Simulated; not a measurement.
The structure below was handed to an optimiser as a first guess. O3Zr, start arrangement: rhombus, atoms in the order Zr-O-O-O.

```xyz
4

Zr     0.0000     1.0314     0.0000
O      1.7946     0.0000     0.0000
O      0.0000    -1.0314     0.0000
O     -1.7946     0.0000     0.0000
```
Charge 0, spin multiplicity 1.

The numbers are results of B3LYP (VWN5)-D3(BJ)/def2-TZVP with def2 ECPs, restricted as run, not measurements.

After 6 energy evaluations the energy has fallen by 146.8 kJ/mol and the network of the start is kept, and the end is planar, 3 bonds (3 O with 1 neighbour, 1 Zr with 3 neighbours). The end point (C2v): saddle of order 2, 638i, 108i cm⁻¹. The lowest imaginary mode moves mainly O3, O2, O4. The symmetry of the start probably held the run here.
Pushed off the saddle, the structure relaxes by a further 207.9 kJ/mol and now the atoms rearrange to a network that is planar, 4 bonds (1 O with 1 neighbour, 2 O with 2 neighbours, 1 Zr with 3 neighbours). Newly counted as bonds: O3–O4 (2.06 → 1.49 Å). The end point (Cs): first-order saddle, 188i cm⁻¹. The lowest imaginary mode moves mainly O4, O2, O3.
Pushed off the saddle, the structure relaxes by a further 68.6 kJ/mol and now the bonds are those of the previous point: three-dimensional, 4 bonds (1 O with 1 neighbour, 2 O with 2 neighbours, 1 Zr with 3 neighbours) (now against before: O–Zr 1.76/1.97 against 1.78/1.90/2.12 Å; sorted bond angles differing by up to 37°; O–O–Zr–O torsions 101° against 0/180°). The end point (Cs): minimum.

Final geometry:
```xyz
4

Zr     0.2380     0.5893    -0.4083
O      1.7274     0.5453     0.5333
O     -0.7950    -1.0836    -0.3653
O     -1.3489    -0.0510     0.5604
```

Spin–orbit coupling is left out, which matters for heavy atoms. The multiplicity was held at 1; other spin states were not compared, and one may lie lower. Bonds are judged by distance (1.2 times the sum of covalent radii, 1.32 for bridging hydrogen, 1.5 where pieces are held stiffly; atoms across a flat four-ring of two O, N, S or halogen bridges, and doubly bridged s-block atoms, are not joined).
